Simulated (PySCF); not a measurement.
A geometry optimisation, step by step.

WS2(SMe)2, C₂H₆S₄W (singlet state).
Bonds: W1–S2, W1–S3, W1–S4, W1–S9, S4–C5, S9–C10. Hydrogens: H6, H7, H8 on C5; H11, H12, H13 on C10.

Computed by this run: PBE0-D3(BJ)/def2-SVP geometry optimisation, gas phase, def2 core potentials past Kr in PySCF; density fitting, grid level 1; the optimiser is geomeTRIC in internal coordinates, started from a GFN2-xTB structure with every atom displaced at random (about 0.03 Å). 6 of its 24 geometries are shown. The frame can shift and turn from step to step; on so coarse a grid that alone can change the energy by a few meV, and forces under 0.02 eV/Å are noise.

Step 0: E = -47310.7216 eV, largest atomic force 2.934 eV/Å
```
atom  x, y, z in Å  |  force x, y, z in eV/Å
W1      0.102   -0.010   -0.823   -1.484   0.384  -1.216
S2      2.097    0.387   -0.234    0.471   0.013  -0.002
S3     -0.005   -0.987   -2.773    0.150   0.634   1.347
S4     -1.027    2.054   -0.980   -0.122  -1.610  -0.961
C5     -0.357    2.867    0.429    2.169   1.115   0.329
H6     -0.202    2.187    1.264    0.179  -0.168   0.292
H7     -0.996    3.668    0.787   -0.537   0.324  -0.082
H8      0.642    3.336    0.118   -1.104  -0.576   0.576
S9     -0.919   -1.330    0.822    0.240  -0.079  -0.497
C10     0.055   -2.854    0.419   -2.745   0.295  -0.767
H11    -0.249   -3.225   -0.569   -0.037  -0.055   0.073
H12    -0.151   -3.582    1.174   -0.085  -0.671   0.820
H13     1.041   -2.563    0.389    2.906   0.393   0.088
```

Step 5: E = -47311.1298 eV, largest atomic force 0.097 eV/Å
```
atom  x, y, z in Å  |  force x, y, z in eV/Å
W1      0.068    0.055   -0.964    0.022  -0.012   0.013
S2      2.124    0.333   -0.463    0.006  -0.002   0.005
S3     -0.094   -0.776   -2.914   -0.002  -0.008  -0.051
S4     -1.053    2.054   -0.950    0.010   0.039   0.061
C5     -0.346    2.929    0.495   -0.015  -0.050  -0.082
H6     -0.202    2.253    1.346    0.002  -0.001   0.017
H7     -1.067    3.712    0.767   -0.009   0.017   0.005
H8      0.612    3.379    0.203   -0.002   0.003   0.018
S9     -0.895   -1.385    0.578   -0.053   0.034   0.024
C10     0.083   -2.918    0.486    0.022  -0.041  -0.022
H11    -0.038   -3.386   -0.500   -0.005   0.008  -0.002
H12    -0.306   -3.589    1.264   -0.020  -0.004   0.004
H13     1.144   -2.712    0.675    0.044   0.019   0.010
```

Step 9: E = -47311.1522 eV, largest atomic force 0.145 eV/Å
```
atom  x, y, z in Å  |  force x, y, z in eV/Å
W1     -0.039    0.045   -1.263   -0.061  -0.035   0.016
S2      2.019    0.099   -0.712    0.011   0.049  -0.024
S3     -0.294   -0.473   -3.318   -0.009   0.038   0.086
S4     -1.038    2.085   -0.966   -0.004   0.013  -0.144
C5     -0.370    2.665    0.625    0.017   0.024   0.137
H6     -0.462    1.894    1.402   -0.007   0.000  -0.021
H7     -0.962    3.545    0.912    0.011  -0.020  -0.008
H8      0.685    2.948    0.506    0.004  -0.005  -0.020
S9     -1.087   -1.454    0.169    0.090  -0.038  -0.082
C10     0.213   -2.668    0.599   -0.029   0.033   0.090
H11     0.623   -3.125   -0.309    0.004  -0.013   0.002
H12    -0.271   -3.443    1.210    0.020   0.009   0.007
H13     1.014   -2.171    1.166   -0.047  -0.056  -0.038
```

Step 14: E = -47311.2271 eV, largest atomic force 0.128 eV/Å
```
atom  x, y, z in Å  |  force x, y, z in eV/Å
W1      0.047    0.098   -1.613   -0.031   0.049   0.071
S2      2.123    0.206   -1.140    0.026  -0.050   0.016
S3     -0.315   -0.028   -3.701   -0.006  -0.053  -0.019
S4     -0.961    2.069   -0.981    0.012   0.015   0.078
C5     -0.433    2.200    0.766    0.011  -0.004  -0.072
H6     -0.782    1.332    1.341   -0.004   0.002   0.020
H7     -0.893    3.112    1.168   -0.014   0.006   0.013
H8      0.662    2.275    0.825   -0.007   0.002   0.013
S9     -0.925   -1.695   -0.516    0.030  -0.072  -0.100
C10     0.216   -2.304    0.776   -0.009   0.064  -0.021
H11     1.178   -2.580    0.328    0.001   0.010  -0.021
H12    -0.258   -3.191    1.216   -0.019   0.005   0.001
H13     0.369   -1.547    1.553    0.011   0.028   0.022
```

Step 18: E = -47311.2571 eV, largest atomic force 0.034 eV/Å
```
atom  x, y, z in Å  |  force x, y, z in eV/Å
W1      0.088    0.073   -1.666    0.007  -0.024  -0.013
S2      2.152    0.189   -1.133   -0.015   0.009   0.007
S3     -0.217   -0.021   -3.763   -0.008   0.027  -0.002
S4     -1.008    1.964   -0.915    0.021  -0.017   0.003
C5     -0.430    2.087    0.813   -0.009   0.031   0.011
H6     -0.740    1.209    1.396    0.009  -0.005  -0.003
H7     -0.906    2.980    1.241   -0.001   0.000  -0.007
H8      0.663    2.195    0.844    0.000  -0.005  -0.004
S9     -0.774   -1.872   -0.773    0.010  -0.016  -0.015
C10     0.166   -2.159    0.765    0.001   0.007   0.018
H11     1.234   -2.264    0.531   -0.007  -0.008   0.001
H12    -0.221   -3.092    1.198   -0.006   0.002   0.005
H13     0.024   -1.342    1.483    0.000   0.000  -0.002
```

Step 23: E = -47311.2640 eV, largest atomic force 0.022 eV/Å
```
atom  x, y, z in Å  |  force x, y, z in eV/Å
W1      0.174    0.051   -1.669    0.011   0.003   0.018
S2      2.196    0.310   -1.037    0.004   0.003  -0.001
S3     -0.059    0.099   -3.777    0.012  -0.006  -0.005
S4     -1.098    1.785   -0.827   -0.012   0.012   0.003
C5     -0.426    2.083    0.845    0.006  -0.013  -0.008
H6     -0.541    1.199    1.486   -0.004   0.001   0.005
H7     -1.005    2.913    1.272   -0.007  -0.002   0.005
H8      0.636    2.356    0.776   -0.002   0.004   0.006
S9     -0.544   -2.030   -0.981   -0.010  -0.005   0.000
C10     0.087   -2.170    0.727    0.008   0.000  -0.015
H11     1.185   -2.192    0.721    0.003   0.003  -0.008
H12    -0.307   -3.113    1.131   -0.005  -0.002  -0.006
H13    -0.266   -1.342    1.355   -0.003   0.003   0.005
```

**Question.** Summarise the path.

**Answer.** The energy falls by 0.5423 eV from step 0 to step 23; nine tenths of that is first reached at step 14. It rises by more than 0.2 meV at steps 13 and 20. The largest force goes from 2.934 to 0.022 eV/Å. Among the bonds C10–H13 changes most, from 1.028 to 1.097 Å; the atoms move by 1.253 Å rms after alignment.

**Question.** Follow the three bonds and two angles with the largest change from start to end.

**Answer.** 
```json
{"step": "0", "E above end (eV)": "0.5423", "largest force (eV/Å)": "2.934", "C10–H13 (Å)": "1.028", "S4–C5 (Å)": "1.759", "W1–S3 (Å)": "2.183", "W1–S9–C10 (°)": "94.7", "S4–C5–H7 (°)": "112.4"}
{"step": "1", "E above end (eV)": "0.1793", "largest force (eV/Å)": "0.759", "C10–H13 (Å)": "1.097", "S4–C5 (Å)": "1.811", "W1–S3 (Å)": "2.106", "W1–S9–C10 (°)": "100.0", "S4–C5–H7 (°)": "108.2"}
{"step": "2", "E above end (eV)": "0.1486", "largest force (eV/Å)": "0.272", "C10–H13 (Å)": "1.103", "S4–C5 (Å)": "1.821", "W1–S3 (Å)": "2.135", "W1–S9–C10 (°)": "102.1", "S4–C5–H7 (°)": "106.8"}
{"step": "3", "E above end (eV)": "0.1396", "largest force (eV/Å)": "0.115", "C10–H13 (Å)": "1.100", "S4–C5 (Å)": "1.827", "W1–S3 (Å)": "2.129", "W1–S9–C10 (°)": "103.6", "S4–C5–H7 (°)": "106.3"}
{"step": "4", "E above end (eV)": "0.1366", "largest force (eV/Å)": "0.077", "C10–H13 (Å)": "1.098", "S4–C5 (Å)": "1.831", "W1–S3 (Å)": "2.127", "W1–S9–C10 (°)": "104.7", "S4–C5–H7 (°)": "106.3"}
{"step": "5", "E above end (eV)": "0.1342", "largest force (eV/Å)": "0.097", "C10–H13 (Å)": "1.097", "S4–C5 (Å)": "1.832", "W1–S3 (Å)": "2.126", "W1–S9–C10 (°)": "105.4", "S4–C5–H7 (°)": "106.4"}
{"step": "6", "E above end (eV)": "0.1288", "largest force (eV/Å)": "0.071", "C10–H13 (Å)": "1.097", "S4–C5 (Å)": "1.830", "W1–S3 (Å)": "2.127", "W1–S9–C10 (°)": "106.2", "S4–C5–H7 (°)": "106.5"}
{"step": "7", "E above end (eV)": "0.1221", "largest force (eV/Å)": "0.074", "C10–H13 (Å)": "1.097", "S4–C5 (Å)": "1.827", "W1–S3 (Å)": "2.129", "W1–S9–C10 (°)": "106.3", "S4–C5–H7 (°)": "106.6"}
{"step": "8", "E above end (eV)": "0.1176", "largest force (eV/Å)": "0.085", "C10–H13 (Å)": "1.098", "S4–C5 (Å)": "1.824", "W1–S3 (Å)": "2.131", "W1–S9–C10 (°)": "105.7", "S4–C5–H7 (°)": "106.6"}
{"step": "9", "E above end (eV)": "0.1117", "largest force (eV/Å)": "0.145", "C10–H13 (Å)": "1.100", "S4–C5 (Å)": "1.821", "W1–S3 (Å)": "2.134", "W1–S9–C10 (°)": "104.6", "S4–C5–H7 (°)": "106.6"}
{"step": "10", "E above end (eV)": "0.1060", "largest force (eV/Å)": "0.305", "C10–H13 (Å)": "1.102", "S4–C5 (Å)": "1.819", "W1–S3 (Å)": "2.136", "W1–S9–C10 (°)": "104.5", "S4–C5–H7 (°)": "106.4"}
{"step": "11", "E above end (eV)": "0.0860", "largest force (eV/Å)": "0.338", "C10–H13 (Å)": "1.102", "S4–C5 (Å)": "1.821", "W1–S3 (Å)": "2.134", "W1–S9–C10 (°)": "105.7", "S4–C5–H7 (°)": "106.2"}
{"step": "12", "E above end (eV)": "0.0608", "largest force (eV/Å)": "0.335", "C10–H13 (Å)": "1.099", "S4–C5 (Å)": "1.832", "W1–S3 (Å)": "2.126", "W1–S9–C10 (°)": "109.9", "S4–C5–H7 (°)": "106.1"}
{"step": "13", "E above end (eV)": "0.0710", "largest force (eV/Å)": "0.505", "C10–H13 (Å)": "1.091", "S4–C5 (Å)": "1.841", "W1–S3 (Å)": "2.117", "W1–S9–C10 (°)": "111.6", "S4–C5–H7 (°)": "106.8"}
{"step": "14", "E above end (eV)": "0.0368", "largest force (eV/Å)": "0.128", "C10–H13 (Å)": "1.096", "S4–C5 (Å)": "1.830", "W1–S3 (Å)": "2.123", "W1–S9–C10 (°)": "109.3", "S4–C5–H7 (°)": "106.8"}
{"step": "15", "E above end (eV)": "0.0270", "largest force (eV/Å)": "0.196", "C10–H13 (Å)": "1.096", "S4–C5 (Å)": "1.828", "W1–S3 (Å)": "2.122", "W1–S9–C10 (°)": "108.8", "S4–C5–H7 (°)": "106.9"}
{"step": "16", "E above end (eV)": "0.0177", "largest force (eV/Å)": "0.112", "C10–H13 (Å)": "1.097", "S4–C5 (Å)": "1.826", "W1–S3 (Å)": "2.123", "W1–S9–C10 (°)": "107.5", "S4–C5–H7 (°)": "106.8"}
{"step": "17", "E above end (eV)": "0.0105", "largest force (eV/Å)": "0.071", "C10–H13 (Å)": "1.098", "S4–C5 (Å)": "1.825", "W1–S3 (Å)": "2.123", "W1–S9–C10 (°)": "106.1", "S4–C5–H7 (°)": "106.8"}
{"step": "18", "E above end (eV)": "0.0069", "largest force (eV/Å)": "0.034", "C10–H13 (Å)": "1.097", "S4–C5 (Å)": "1.827", "W1–S3 (Å)": "2.121", "W1–S9–C10 (°)": "105.5", "S4–C5–H7 (°)": "106.7"}
{"step": "19", "E above end (eV)": "0.0032", "largest force (eV/Å)": "0.053", "C10–H13 (Å)": "1.097", "S4–C5 (Å)": "1.827", "W1–S3 (Å)": "2.121", "W1–S9–C10 (°)": "104.5", "S4–C5–H7 (°)": "106.5"}
{"step": "20", "E above end (eV)": "0.0125", "largest force (eV/Å)": "0.184", "C10–H13 (Å)": "1.097", "S4–C5 (Å)": "1.828", "W1–S3 (Å)": "2.120", "W1–S9–C10 (°)": "102.6", "S4–C5–H7 (°)": "106.3"}
{"step": "21", "E above end (eV)": "0.0024", "largest force (eV/Å)": "0.067", "C10–H13 (Å)": "1.097", "S4–C5 (Å)": "1.828", "W1–S3 (Å)": "2.120", "W1–S9–C10 (°)": "103.6", "S4–C5–H7 (°)": "106.4"}
{"step": "22", "E above end (eV)": "0.0002", "largest force (eV/Å)": "0.036", "C10–H13 (Å)": "1.097", "S4–C5 (Å)": "1.827", "W1–S3 (Å)": "2.121", "W1–S9–C10 (°)": "104.0", "S4–C5–H7 (°)": "106.5"}
{"step": "23", "E above end (eV)": "0.0000", "largest force (eV/Å)": "0.022", "C10–H13 (Å)": "1.097", "S4–C5 (Å)": "1.826", "W1–S3 (Å)": "2.121", "W1–S9–C10 (°)": "103.9", "S4–C5–H7 (°)": "106.6"}
```

What follows is the cost of the whole optimisation. On one thread, Arm Neoverse V2 (aarch64), no GPU, shared host, this took 8.4 min and 0.69 GiB of memory at its peak.
